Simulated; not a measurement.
Species: Tb64+. Configuration: 1s1.

Method: scalar-relativistic Kohn-Sham, Wu-Cohen GGA, spin-unpolarised, spherical densities, finite nucleus; Fermi nuclear charge, rms radius 5.06 fm; without spin polarisation the odd electron is poorly described; computed with a radial shooting solver on a logarithmic mesh with Libxc functionals.

Energy parts (eV):
| part | energy |
|---|---|
| total | -61009.43 |
| kinetic | 69256.26 |
| electron-nucleus | -130387.12 |
| Hartree | 605.34 |
| exchange-correlation | -483.90 |

Orbitals (lengths in bohr, moments of r in powers of bohr; r(max) is where P^2 peaks; r(90%) holds 90 % of the orbital's charge):
| orbital | occ. | eigenvalue (eV) | r(max) | r(90%) |
|---|---|---|---|---|
| 1s | 1 | -60535.73 | 0.01356 | 0.0385 |
| 2s | 0 | -15219.72 | 0.07391 | 0.131 |
| 2p | 0 | -14518.14 | 0.05872 | 0.119 |

The highest occupied level is 1s at -60536 eV. The density falls to 0.001 e/bohr^3 at r = 0.14 bohr. The electron density at the nucleus is 3.157e+05 e/bohr^3 (large components only). For comparison, the ionisation energy in NIST's Atomic Spectra Database is 61050 eV (theoretical). In exact Kohn-Sham theory the highest level is minus the ionisation energy, but local and semilocal functionals leave it too shallow, through self-interaction and a potential that decays too fast; potentials with the right tail come closer. Summed over all electrons, <r^2> = 0.0006168 bohr^2, which gives a Langevin (diamagnetic) susceptibility term of -0.000489 x 10^-6 cm^3/mol.

Run time: the calculation behind this took 0.04 s (wall time) on one thread (processor not recorded).
